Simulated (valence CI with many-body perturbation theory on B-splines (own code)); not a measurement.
E1 line list for Rn54+

Method: relativistic CI+MBPT: four valence electrons over a frozen Dirac-Fock core [Ar] 3d10, radial functions for each j: 11 s, 11 p, 10 d, 8 f, 5 g, 2 h, with the one-electron correlation potential Σ1 (screened to all orders), the two-electron term Σ2, the three-electron term Σ3, Breit, model QED; selected single and double excitations, second order for the rest, scaled by the run's own slope (own B-spline code, finite nucleus).

No measured spectrum was set against this ion. As an estimate, large intervals hold to a few tenths of a per cent, small ones and those within an open d or f shell to about a per cent. Among the levels kept, up to 430 cm⁻¹ of a level comes from second order outside the variational space, and about a tenth of that is noise between levels of different J, which matters for small intervals.

Lines 51 to 100 of 583 in falling wavelength, among levels below 78.760 Ry, chosen from the strongest by gf and those to the six lowest levels. Wavelengths and rates use the calculated energies. Electric multipoles are in the length gauge, E1 and E2 with the static RPA response of the core. Weak lines are less certain than strong ones. Lines between different terms over intervals too small for the method are left out, as are lines whose strength nearly cancels. Where a level lies close to another of its J and parity, the split of strength between their lines is uncertain. The highest levels of a list are the least certain.

Levels are named by their leading jj configuration (3d3/2^4 stands for four electrons in 3d with j = 3/2), which in mixed levels can hold well under half, so a name can repeat and another be missing. Letters in brackets count levels of one name in rising energy.

```csv
λ vac (nm),Upper,Lower,A (s⁻¹),log gf,Branch %
9.039,(4s 4p1/2 4p3/2 4f7/2) J=4 [c],(4s^2 4p3/2 4f7/2) J=3,1.52e+10,-0.77,1.1
8.994,(4s 4p1/2 4p3/2 4f5/2) J=3 [d],(4s^2 4p3/2 4f5/2) J=4,3.61e+10,-0.51,1.5
8.964,(4s 4p1/2 4p3/2 4f7/2) J=5 [c],(4s^2 4p3/2 4f7/2) J=5,2.90e+10,-0.42,2.0
8.919,(4p1/2^2 4p3/2 4d5/2) J=2,(4s 4p1/2 4p3/2 4d5/2) J=3 [b],2.84e+10,-0.77,2.1
8.909,(4s 4p1/2 4p3/2 4d5/2) J=4 [b],(4s^2 4p3/2 4d5/2) J=4,1.58e+10,-0.77,2.6
8.896,(4s 4p1/2 4p3/2 4f7/2) J=4 [d],(4s^2 4p3/2 4f7/2) J=5,3.59e+10,-0.42,1.8
8.886,(4s 4p1/2 4p3/2 4d5/2) J=2 [d],(4s^2 4p3/2 4d5/2) J=3,3.85e+10,-0.64,1.3
8.856,(4p1/2^2 4p3/2 4d5/2) J=3,(4s 4p1/2 4p3/2 4d5/2) J=4 [c],3.51e+10,-0.54,1.9
8.757,(4s 4p1/2^2 4p3/2) J=1,(4s^2 4p1/2 4p3/2) J=2,6.16e+10,-0.67,4.9
8.756,(4s 4p1/2 4p3/2 4f7/2) J=3 [c],(4s^2 4p3/2 4f7/2) J=4,3.15e+10,-0.60,1.5
8.641,(4p1/2 4p3/2^3) J=1,(4s 4p3/2^3) J=2,6.14e+10,-0.69,1.4
8.605,(4p1/2 4p3/2^3) J=2,(4s 4p3/2^3) J=2,3.67e+10,-0.69,1.0
8.597,(4s 4p1/2 4p3/2^2) J=2 [b],(4s^2 4p3/2^2) J=2,3.60e+10,-0.70,1.6
8.575,(4p1/2^2 4p3/2 4d5/2) J=2,(4s 4p1/2 4p3/2 4d5/2) J=3 [a],4.51e+10,-0.60,3.3
8.528,(4s 4p1/2 4p3/2 4d5/2) J=3 [c],(4s^2 4p3/2 4d5/2) J=4,3.74e+10,-0.54,1.6
8.464,(4p1/2^2 4p3/2^2) J=2,(4s 4p1/2 4p3/2^2) J=3,8.12e+10,-0.36,4.3
8.442,(4s 4p1/2^2 4p3/2) J=1,(4s^2 4p1/2 4p3/2) J=1,1.72e+10,-1.26,1.4
8.429,(4s 4p1/2 4p3/2 4d5/2) J=4 [c],(4s^2 4p3/2 4d5/2) J=4,1.77e+10,-0.77,1.0
8.426,(4p1/2^2 4p3/2 4d5/2) J=4,(4s 4p1/2 4p3/2 4d5/2) J=5,8.09e+10,-0.11,7.6
8.381,(4p1/2^2 4p3/2 4d5/2) J=3,(4s 4p1/2 4p3/2 4d5/2) J=4 [b],3.87e+10,-0.55,2.1
8.370,(4s 4p1/2 4p3/2 4d3/2) J=2 [d],(4s^2 4p3/2 4d3/2) J=3,4.55e+10,-0.62,0.8
8.294,(4p1/2^2 4p3/2 4d3/2) J=3,(4s 4p1/2 4p3/2 4d3/2) J=4,9.12e+10,-0.18,5.6
8.236,(4p1/2^2 4p3/2 4d3/2) J=2,(4s 4p1/2 4p3/2 4d3/2) J=3 [a],6.32e+10,-0.49,7.2
7.757,(4p1/2^2 4p3/2 4d5/2) J=4,(4s 4p1/2 4p3/2 4d5/2) J=4 [a],3.26e+10,-0.58,3.0
7.678,(4p1/2^2 4p3/2 4d3/2) J=1,(4s 4p1/2 4p3/2 4d3/2) J=2 [a],5.61e+10,-0.83,4.4
6.911,(4s 4p1/2^2 4d3/2) J=1,(4s 4p1/2^2 4p3/2) J=1,3.64e+10,-1.11,38.7
6.733,(4s 4p1/2^2 4d3/2) J=2,(4s 4p1/2^2 4p3/2) J=1,3.77e+09,-1.89,4.0
6.502,(4s^2 4p1/2 4d3/2) J=2,(4s^2 4p1/2 4p3/2) J=2,2.81e+10,-1.05,93.1
6.485,(4s 4p1/2 4d3/2 4d5/2) J=4 [b],(4s 4p1/2 4p3/2 4d5/2) J=4 [b],3.24e+10,-0.74,6.1
6.399,(4s 4p1/2^2 4d5/2) J=2,(4s^2 4p1/2 4d3/2) J=2,1.93e+09,-2.23,0.4
6.326,(4s^2 4p1/2 4d3/2) J=2,(4s^2 4p1/2 4p3/2) J=1,2.07e+09,-2.21,6.9
6.278,(4s 4p1/2^2 4d3/2) J=1,(4s 4p1/2^2 4p3/2) J=2,1.11e+10,-1.71,11.8
6.131,(4s 4p1/2^2 4d3/2) J=2,(4s 4p1/2^2 4p3/2) J=2,4.39e+10,-0.91,46.9
6.067,(4s 4p1/2 4d3/2 4d5/2) J=5,(4s 4p1/2 4p3/2 4d5/2) J=5,4.71e+10,-0.54,23.3
5.649,(4s^2 4p1/2 4d3/2) J=1,(4s^2 4p1/2 4p3/2) J=1,2.17e+10,-1.51,0.5
5.577,(4s^2 4p3/2 4f7/2) J=2,(4s^2 4p3/2 4d5/2) J=1,7.33e+10,-0.77,14.2
5.573,(4s 4p1/2 4p3/2 4f7/2) J=4 [b],(4s 4p1/2 4p3/2 4d5/2) J=4 [b],5.57e+10,-0.63,6.4
5.532,(4s 4p1/2 4p3/2 4f7/2) J=2 [a],(4s 4p1/2 4p3/2 4d5/2) J=1 [a],1.17e+11,-0.57,14.6
5.507,(4s 4p1/2 4p3/2 4f7/2) J=2 [b],(4s 4p1/2 4p3/2 4d5/2) J=1 [b],8.00e+10,-0.74,10.2
5.503,(4s 4p1/2 4p3/2 4f7/2) J=4 [b],(4s 4p1/2 4p3/2 4d5/2) J=3 [b],3.94e+10,-0.79,4.5
5.478,(4s 4p1/2^2 4f7/2) J=3,(4s 4p1/2^2 4d5/2) J=2,2.57e+11,-0.09,73.0
5.432,(4s 4p1/2 4p3/2 4f7/2) J=3 [b],(4s 4p1/2 4p3/2 4d5/2) J=2 [b],1.21e+11,-0.43,16.9
5.420,(4s 4p1/2 4p3/2 4f7/2) J=3 [c],(4s 4p1/2 4p3/2 4d5/2) J=3 [c],5.49e+10,-0.77,2.5
5.405,(4s^2 4p1/2 4f7/2) J=4,(4s^2 4p1/2 4d5/2) J=3,2.53e+11,0.00,99.9
5.398,(4s 4p1/2 4p3/2 4f7/2) J=4 [c],(4s 4p1/2 4p3/2 4d5/2) J=4 [c],6.93e+10,-0.56,4.8
5.396,(4s 4p1/2 4p3/2 4f5/2) J=4 [a],(4s 4p1/2 4p3/2 4d5/2) J=4 [a],3.87e+10,-0.82,2.0
5.394,(4s 4p1/2 4p3/2 4f7/2) J=3 [a],(4s 4p1/2 4p3/2 4d5/2) J=2 [a],1.13e+11,-0.46,9.5
5.384,(4s^2 4p1/2 4f7/2) J=3,(4s^2 4p1/2 4d5/2) J=2,3.06e+11,-0.03,88.3
5.371,(4s 4p1/2 4d3/2 4d5/2) J=3 [d],(4s 4p1/2 4p3/2 4d3/2) J=2 [d],5.93e+10,-0.75,2.3
5.370,(4s 4p1/2 4p3/2 4f7/2) J=4 [b],(4s 4p1/2 4p3/2 4d5/2) J=3 [a],5.83e+10,-0.64,6.7
```

(1) How does gf follow from A for the line at 8.964 nm?

Answers

(1) gf = 1.4992 × (2J+1)_upper × A / σ², with σ = 1115574 cm⁻¹ and 2J+1 = 11: gf = 0.384.

Time and hardware: a run of the calculation behind this needed 2.9 min on one thread of Arm Neoverse V1. The host was shared with other jobs.
